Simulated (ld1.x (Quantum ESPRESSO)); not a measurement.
**tungsten (W): TM pseudisation with PBE, scalar-relativistic reference atom.**

Input for ld1.x (Quantum ESPRESSO) 7.5:

```
&input
   title='W', zed=74., rel=1, dft='PBE', iswitch=3,
   config='[Xe] 4f14 5d4 6s2 6p0',
   nld=3, rlderiv=2.95, eminld=-2.0, emaxld=5.0, deld=0.02
 /
 &inputp
   pseudotype=2, tm=.true., lloc=-1, rcloc=2.60,
   nlcc=.true., new_core_ps=.true., rcore=1.05,
   file_pseudopw='W.UPF', file_wfcaegen='ae.wfc', file_wfcncgen='nc.wfc', file_beta='beta', file_chi='chi'
 /
3
6S  1  0   2.00   0.00  2.25  2.25  0.0
6P  2  1   0.00   0.00  2.70  2.70  0.0
5D  3  2   4.00   0.00  2.10  2.10  0.0
 &test
   configts(1)='5d4 6s2 6p0'
 /
```

Command:

```bash
ld1.x < W.in > W.out
```

Output (shortened: banner, matrices, multipoles, cross overlaps and the repeated all-electron block are left out):

```
Program LD1 v.7.5
     --------------------------- All-electron run ----------------------------

     W
     scalar relativistic calculation

     atomic number is 74.00
     dft =PBE   lsd =0 sic =0 latt =0  beta=0.20 tr2=1.0E-14
     Exchange-correlation= PBE
                           (   1   4   3   4   0   0   0)
     mesh =1273 r(mesh) =  99.08072 a.u. xmin = -7.00 dx = 0.01250
     1 Ry =  13.60569312 eV, c = 137.03599908

     n l     nl                  e(Ry)          e(Ha)          e(eV)
     1 0     1S 1( 2.00)     -5108.0325     -2554.0163    -69498.3227
     2 0     2S 1( 2.00)      -881.6250      -440.8125    -11995.1197
     2 1     2P 1( 6.00)      -770.9375      -385.4687    -10489.1389
     3 0     3S 1( 2.00)      -203.0444      -101.5222     -2762.5605
     3 1     3P 1( 6.00)      -170.2715       -85.1358     -2316.6624
     4 0     4S 1( 2.00)       -41.8880       -20.9440      -569.9155
     4 1     4P 1( 6.00)       -31.1402       -15.5701      -423.6836
     3 2     3D 1(10.00)      -132.6048       -66.3024     -1804.1802
     5 0     5S 1( 2.00)        -5.8117        -2.9059       -79.0726
     5 1     5P 1( 6.00)        -3.1753        -1.5876       -43.2016
     4 2     4D 1(10.00)       -17.5243        -8.7621      -238.4301
     4 3     4F 1(14.00)        -2.4407        -1.2203       -33.2069
     5 2     5D 1( 4.00)        -0.3293        -0.1646        -4.4800
     6 0     6S 1( 2.00)        -0.4199        -0.2099        -5.7127
     6 1     6P 1( 0.00)        -0.1001        -0.0500        -1.3613

     final scf error:  6.9E-15 reached in  30 iterations

     Etot =  -32285.036163 Ry,  -16142.518081 Ha, -439260.294494 eV

     Ekin =   35580.599384 Ry,   17790.299692 Ha,  484098.716355 eV
     Encl =  -79832.739882 Ry,  -39916.369941 Ha,-1086179.759999 eV
     Eh   =   12612.479938 Ry,    6306.239969 Ha,  171601.531560 eV
     Exc  =    -645.375604 Ry,    -322.687802 Ha,   -8780.782411 eV

     normalization and overlap integrals

     s(1S/1S) =  1.000000  <r> =   0.0183  <r2> =    0.0005  r(max) =   0.0115
     s(2S/2S) =  1.000000  <r> =   0.0776  <r2> =    0.0071  r(max) =   0.0653
     s(2P/2P) =  1.000000  <r> =   0.0694  <r2> =    0.0059  r(max) =   0.0541
     s(3S/3S) =  1.000000  <r> =   0.2010  <r2> =    0.0462  r(max) =   0.1842
     s(3P/3P) =  1.000000  <r> =   0.2013  <r2> =    0.0470  r(max) =   0.1842
     s(4S/4S) =  1.000000  <r> =   0.4495  <r2> =    0.2281  r(max) =   0.4204
     s(4P/4P) =  1.000000  <r> =   0.4780  <r2> =    0.2599  r(max) =   0.4419
     s(3D/3D) =  1.000000  <r> =   0.1824  <r2> =    0.0390  r(max) =   0.1490
     s(5S/5S) =  1.000000  <r> =   1.0670  <r2> =    1.2795  r(max) =   0.9593
     s(5P/5P) =  1.000000  <r> =   1.2493  <r2> =    1.7716  r(max) =   1.0870
     s(4D/4D) =  1.000000  <r> =   0.5113  <r2> =    0.3030  r(max) =   0.4531
     s(4F/4F) =  1.000000  <r> =   0.6078  <r2> =    0.4644  r(max) =   0.4310
     s(5D/5D) =  1.000000  <r> =   2.0741  <r2> =    5.2814  r(max) =   1.4858
     s(6S/6S) =  1.000000  <r> =   3.1762  <r2> =   11.5366  r(max) =   2.6736
     s(6P/6P) =  1.000000  <r> =   4.8422  <r2> =   27.6044  r(max) =   3.7469

     ------------------------ End of All-electron run ------------------------

     --------------------- Generating NC pseudopotential ---------------------

      Generating local potential from pseudized AE potential:
      Matching radius rcloc =   2.6000

      Local pseudo, rcloc= 2.575 Estimated cut-off energy=     3.73 Ry

      Computing core charge for nlcc:

       r > 1.06 : true rho core
      Core charge pseudized with two Bessel functions
      Integrated core pseudo-charge :  21.90

      Wfc   6S  rcut= 2.273  Using Troullier-Martins method

      Wfc   6P  rcut= 2.707  Using Troullier-Martins method

      Wfc   5D  rcut= 2.108  Using Troullier-Martins method

     ------------------- End of pseudopotential generation -------------------

     Computing logarithmic derivative in   2.93646
     Computing logarithmic derivative in   2.93646
     Computing the partial wave expansion
     R is outside the sphere for l=    0 j= 0.00
     R is outside the sphere for l=    1 j= 0.00
     R is outside the sphere for l=    2 j= 0.00

     ---------------------- Testing the pseudopotential ----------------------

     W
     scalar relativistic calculation

     atomic number is 74.00   valence charge is  6.00
     dft =PBE   lsd =0 sic =0 latt =0  beta=0.20 tr2=1.0E-14
     mesh =1273 r(mesh) =  99.08072 xmin = -7.00 dx = 0.01250

     n l     nl             e AE (Ry)        e PS (Ry)    De AE-PS (Ry)
     3 2     5D   1( 4.00)       -0.32927       -0.32928        0.00000
     1 0     6S   1( 2.00)       -0.41988       -0.41988        0.00000
     2 1     6P   1( 0.00)       -0.10005       -0.10005       -0.00000

     eps = 1.0E-15  iter =  4

     Etot =  -32285.036163 Ry,  -16142.518081 Ha, -439260.294494 eV
     Etotps =   -62.813590 Ry,     -31.406795 Ha,    -854.622430 eV

     Ekin =      12.997988 Ry,       6.498994 Ha,     176.846641 eV
     Encl =     -32.505199 Ry,     -16.252600 Ha,    -442.255764 eV
     Ehrt =      13.441034 Ry,       6.720517 Ha,     182.874589 eV
     Ecxc =     -53.133233 Ry,     -26.566616 Ha,    -722.914461 eV
     (Ecc =     -47.769516 Ry,     -23.884758 Ha,    -649.937370 eV)
     Epseu=      -3.614181 Ry,      -1.807090 Ha,     -49.173435 eV

     ---------------------- End of pseudopotential test ----------------------
```

Generation and configuration tests took about 1.8 s on one core of a shared server CPU.

Transferability test of the new file with ld1.x, input:

```
&input
   title='W', zed=74., rel=1, dft='PBE', iswitch=2,
   config='[Xe] 4f14 5d4 6s2 6p0'
 /
 &test
   file_pseudo='W.UPF', nconf=8,
   configts(1)='5d4 6s2 6p0',
   configts(2)='5d4 6s1 6p0',
   configts(3)='5d4 6s0 6p0',
   configts(4)='5d3 6s0 6p0',
   configts(5)='5d3 6s2 6p1',
   configts(6)='5d4 6s0 6p2',
   configts(7)='5d4 6s0 6p1',
   configts(8)='5d4 6s1 6p1'
 /
```

```bash
ld1.x < W.test.in > W.test.out
```

Pseudopotential blocks of its output, shortened (energy terms left out):

```
     ---------------------- Testing the pseudopotential ----------------------

     n l     nl             e AE (Ry)        e PS (Ry)    De AE-PS (Ry)
     3 2     5D   1( 4.00)       -0.32927       -0.32928        0.00000
     1 0     6S   1( 2.00)       -0.41988       -0.41988        0.00000
     2 1     6P   1( 0.00)       -0.10005       -0.10005       -0.00000

     eps = 8.0E-15  iter =  5

     Etot =  -32285.036163 Ry,  -16142.518081 Ha, -439260.294495 eV
     Etotps =   -62.813590 Ry,     -31.406795 Ha,    -854.622426 eV

     ---------------------- End of pseudopotential test ----------------------

          ---------------------- Testing the pseudopotential ----------------------

     n l     nl             e AE (Ry)        e PS (Ry)    De AE-PS (Ry)
     3 2     5D   1( 4.00)       -0.86192       -0.85935       -0.00257
     1 0     6S   1( 1.00)       -0.89530       -0.89626        0.00096
     2 1     6P   1( 0.00)       -0.50053       -0.50186        0.00133

     eps = 5.8E-15  iter = 11

     Etot =  -32284.383265 Ry,  -16142.191633 Ha, -439251.411371 eV
     Etotps =   -62.160058 Ry,     -31.080029 Ha,    -845.730671 eV
     dEtot_ae =       0.652898 Ry
     dEtot_ps =       0.653532 Ry,   Delta E=      -0.000634 Ry

     ---------------------- End of pseudopotential test ----------------------

          ---------------------- Testing the pseudopotential ----------------------

     n l     nl             e AE (Ry)        e PS (Ry)    De AE-PS (Ry)
     3 2     5D   1( 4.00)       -1.46122       -1.46016       -0.00106
     1 0     6S   1( 0.00)       -1.41739       -1.42272        0.00533  !
     2 1     6P   1( 0.00)       -0.95514       -0.96250        0.00736  !

     eps = 1.6E-17  iter =  7

     Etot =  -32283.230847 Ry,  -16141.615423 Ha, -439235.731921 eV
     Etotps =   -61.004690 Ry,     -30.502345 Ha,    -830.011089 eV
     dEtot_ae =       1.805316 Ry
     dEtot_ps =       1.808900 Ry,   Delta E=      -0.003584 Ry

     ---------------------- End of pseudopotential test ----------------------

          ---------------------- Testing the pseudopotential ----------------------

     n l     nl             e AE (Ry)        e PS (Ry)    De AE-PS (Ry)
     3 2     5D   1( 3.00)       -2.28639       -2.30494        0.01855  !
     1 0     6S   1( 0.00)       -2.08186       -2.12374        0.04188  !
     2 1     6P   1( 0.00)       -1.53018       -1.56816        0.03799  !

     eps = 2.7E-17  iter =  7

     Etot =  -32281.365306 Ry,  -16140.682653 Ha, -439210.349951 eV
     Etotps =   -59.131475 Ry,     -29.565738 Ha,    -804.524707 eV
     dEtot_ae =       3.670856 Ry
     dEtot_ps =       3.682114 Ry,   Delta E=      -0.011258 Ry

     ---------------------- End of pseudopotential test ----------------------

          ---------------------- Testing the pseudopotential ----------------------

     n l     nl             e AE (Ry)        e PS (Ry)    De AE-PS (Ry)
     3 2     5D   1( 3.00)       -0.53871       -0.53741       -0.00130
     1 0     6S   1( 2.00)       -0.54475       -0.54143       -0.00332
     2 1     6P   1( 1.00)       -0.17498       -0.17224       -0.00273

     eps = 8.4E-15  iter = 13

     Etot =  -32284.740861 Ry,  -16142.370430 Ha, -439256.276707 eV
     Etotps =   -62.516977 Ry,     -31.258489 Ha,    -850.586804 eV
     dEtot_ae =       0.295302 Ry
     dEtot_ps =       0.296613 Ry,   Delta E=      -0.001311 Ry

     ---------------------- End of pseudopotential test ----------------------

          ---------------------- Testing the pseudopotential ----------------------

     n l     nl             e AE (Ry)        e PS (Ry)    De AE-PS (Ry)
     3 2     5D   1( 4.00)       -0.52503       -0.52358       -0.00145
     1 0     6S   1( 0.00)       -0.56044       -0.56016       -0.00028
     2 1     6P   1( 2.00)       -0.20156       -0.20099       -0.00058

     eps = 9.2E-16  iter = 12

     Etot =  -32284.355605 Ry,  -16142.177802 Ha, -439251.035033 eV
     Etotps =   -62.132558 Ry,     -31.066279 Ha,    -845.356513 eV
     dEtot_ae =       0.680558 Ry
     dEtot_ps =       0.681032 Ry,   Delta E=      -0.000474 Ry

     ---------------------- End of pseudopotential test ----------------------

          ---------------------- Testing the pseudopotential ----------------------

     n l     nl             e AE (Ry)        e PS (Ry)    De AE-PS (Ry)
     3 2     5D   1( 4.00)       -0.95514       -0.95115       -0.00399
     1 0     6S   1( 0.00)       -0.96177       -0.96171       -0.00006
     2 1     6P   1( 1.00)       -0.55469       -0.55508        0.00039

     eps = 9.7E-17  iter =  9

     Etot =  -32283.982473 Ry,  -16141.991236 Ha, -439245.958312 eV
     Etotps =   -61.759596 Ry,     -30.879798 Ha,    -840.282108 eV
     dEtot_ae =       1.053690 Ry
     dEtot_ps =       1.053994 Ry,   Delta E=      -0.000304 Ry

     ---------------------- End of pseudopotential test ----------------------

          ---------------------- Testing the pseudopotential ----------------------

     n l     nl             e AE (Ry)        e PS (Ry)    De AE-PS (Ry)
     3 2     5D   1( 4.00)       -0.43350       -0.43273       -0.00077
     1 0     6S   1( 1.00)       -0.49664       -0.49662       -0.00002
     2 1     6P   1( 1.00)       -0.15553       -0.15536       -0.00017

     eps = 3.5E-16  iter =  9

     Etot =  -32284.705785 Ry,  -16142.352892 Ha, -439255.799470 eV
     Etotps =   -62.483047 Ry,     -31.241524 Ha,    -850.125164 eV
     dEtot_ae =       0.330378 Ry
     dEtot_ps =       0.330543 Ry,   Delta E=      -0.000164 Ry

     ---------------------- End of pseudopotential test ----------------------
```
